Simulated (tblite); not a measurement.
Species: C5H14SSi.
Z-matrix (Å and degrees, GFN2-xTB geometry), rows numbered from 1:
```
C 
C   1  1.5244
C   2  1.5370  1  115.15
C   3  1.5252  2  112.52  1   -59.82
C   3  1.5244  2  110.87  1    64.95
S   5  1.8291  3  113.52  2   170.81
Si  6  2.1398  5  102.39  3   -64.82
H   1  1.0879  2  109.59  3   179.45
H   1  1.0868  2  111.19  3   -61.03
H   1  1.0863  2  110.99  3    60.22
H   2  1.0926  1  108.73  3  -121.34
H   2  1.0933  1  108.91  3   121.96
H   3  1.0984  2  106.59  1  -178.09
H   4  1.0875  3  109.98  2  -174.20
H   4  1.0874  3  110.61  2   -54.22
H   4  1.0866  3  110.76  2    66.65
H   5  1.0907  3  111.12  2    49.67
H   5  1.0889  3  111.09  2   -71.96
H   7  1.4507  6  103.68  5  -158.26
H   7  1.4606  6  110.37  5    81.97
H   7  1.4589  6  106.99  5   -38.02
```

Method: GFN2-xTB as coded in tblite; computed harmonic values from a numerical Hessian at the method's own geometry, unscaled. Errors from tens to a few hundred cm⁻¹ against measured bands are possible. Modes of hydrogen on silicon can be 10 to 20 % off. One conformer, not necessarily the lowest.

Harmonic wavenumbers (cm⁻¹): 31.8, 72.0, 77.0, 129.1, 156.7, 193.8, 203.5, 266.9, 287.2, 336.6, 393.8, 509.9, 533.5, 536.7, 563.2, 741.7, 747.5, 781.3, 794.6, 812.5, 834.7, 873.5, 951.5, 1020.0, 1034.8, 1040.9, 1089.8, 1141.4, 1178.4, 1208.4, 1239.6, 1270.0, 1316.6, 1340.9, 1360.0, 1412.7, 1414.4, 1450.1, 1489.6, 1496.6, 1499.5, 1506.9, 1515.9, 2279.5, 2299.2, 2376.3, 2898.4, 2959.0, 2967.4, 2977.0, 3006.2, 3032.7, 3035.4, 3039.1, 3046.0, 3048.5, 3053.5.

A = 3236, B = 828.2, C = 800.8 MHz; mass 134.059 u (most abundant isotopes); point group C1, symmetry number 1.

Q: Zero-point energy?

A: ½Σν̃ = 38437 cm⁻¹ = 109.90 kcal/mol.

Q: Give the ideal-gas entropy at 273.15 K and 1 bar in the rigid-rotor, harmonic-oscillator model (classical rotation).

A: Translation 40.18, rotation 29.13, vibration 30.76: S = 100.1 cal/(mol K).

Q: And Cp and H(273.15 K) − H(0)?

A: Cp = 38.33 cal/(mol K), of which vibrations give 30.38 (their classical limit is 57 R = 113.3); H(273.15 K) − H(0) = 6.49 kcal/mol without the zero-point energy, 4.32 from vibrations.

Q: Blend soft modes into free rotors: weight 1/[1 + (100 cm⁻¹/ν̃)⁴] for the oscillator and the rest for a rotor with moment μB/(μ + B), μ = h/(8π²ν), B = 10⁻⁴⁴ kg m². What vibrational entropy results?

A: 27.86 cal/(mol K) in place of 30.76, which changes −T·S at 273.15 K by +0.79 kcal/mol.

Q: What must be added to the electronic energy to get the Gibbs energy at 273.15 K and 1 bar?

A: ZPE + [H(273.15 K) − H(0)] − T·S = 109.90 + 6.49 − 27.34 = 89.05 kcal/mol.

Hindered rotation and anharmonicity are outside this model. Other conformers, if any are populated, would add a mixing term that is left out. The structure is chiral; the term R ln 2 for an equal mix with its mirror image is left out.

Time: 2.7 s of wall time. Hardware: an Intel Xeon at 2.50 GHz with one thread, shared host with 64 logical CPUs at a one-minute load of 63. This covers the Hessian and the dipole derivatives.
